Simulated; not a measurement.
The numbers below are computed, except where a source is named.
Neutral flerovium, 114 electrons, occupied as [Rn] 5f14 6d10 7s2 7p2 (a chosen configuration; the ground configuration is not known).

Level of theory: Dirac Kohn-Sham, PBE, spin-unpolarised, spherical densities, point nucleus; open shells fill j = l - 1/2 first (a radial shooting solver on a logarithmic mesh with Libxc functionals).

Energy parts (eV):
total: -1359523.79
kinetic: 2048129.70
electron-nucleus: -3867758.11
Hartree: 480079.34
exchange-correlation: -19974.72

Orbitals (lengths in bohr, moments of r in powers of bohr; <r^-3> diverges for s and p1/2; r(90%) holds 90 % of the orbital's charge):
orbital  occ.  eigenvalue (eV)       <r>  r(90%)  <r^-3>       <r^4>
1s1/2       2        -202973.6  0.009360  0.0180       -   5.371e-08
2s1/2       2        -41636.90   0.03848  0.0626       -   6.359e-06
2p1/2       2        -40311.62   0.02983  0.0527       -   3.332e-06
2p3/2       4        -28204.07   0.04370  0.0713   79400  0.00001082
3s1/2       2        -11189.81    0.1026   0.153       -   0.0002323
3p1/2       2        -10612.20   0.09506   0.146       -   0.0001889
3p3/2       4        -7672.315    0.1198   0.180   21780   0.0004407
3d3/2       4        -6886.028    0.1020   0.159    3951   0.0002638
3d5/2       6        -6400.627    0.1086   0.167    2584   0.0003249
4s1/2       2        -3223.070    0.2206   0.317       -    0.004369
4p1/2       2        -2952.744    0.2167   0.315       -    0.004239
4p3/2       4        -2110.161    0.2616   0.377    6441    0.008749
4d3/2       4        -1726.234    0.2528   0.373    1147    0.008226
4d5/2       6        -1594.320    0.2644   0.389   722.0    0.009739
4f5/2       6        -1091.181    0.2435   0.370   197.6    0.007851
4f7/2       8        -1052.150    0.2489   0.377   178.2    0.008490
5s1/2       2        -850.3538    0.4355   0.613       -     0.06260
5p1/2       2        -731.4249    0.4432   0.628       -     0.06869
5p3/2       4        -487.2735    0.5304   0.750    1860      0.1400
5d3/2       4        -324.6533    0.5586   0.804   301.1      0.1821
5d5/2       6        -290.8940    0.5839   0.840   185.4      0.2172
6s1/2       2        -160.3189    0.8807    1.24       -       1.041
6p1/2       2        -117.1285    0.9387    1.33       -       1.383
5f5/2       6         -98.0559    0.6670   1.000   38.51      0.4359
5f7/2       8         -90.6983    0.6828    1.02   34.13      0.4806
6p3/2       4         -64.0925     1.168    1.66   376.1       3.387
6d3/2       4         -16.9113     1.499    2.23   39.73       11.19
7s1/2       2         -13.4676     2.194    3.20       -       46.00
6d5/2       6         -12.6664     1.620    2.44   22.47       16.01
7p1/2       2          -4.9123     2.818    4.29       -       150.9
7p3/2       0          -1.3788     4.442    7.01   17.15        1078

The highest occupied level is 7p1/2 at -4.912 eV. Summed over all electrons, <r^2> = 83.58 bohr^2, which gives a Langevin (diamagnetic) susceptibility term of -66.2 x 10^-6 cm^3/mol.

Cost: the run behind this needed 5.7 s of wall time on one thread (processor not recorded).
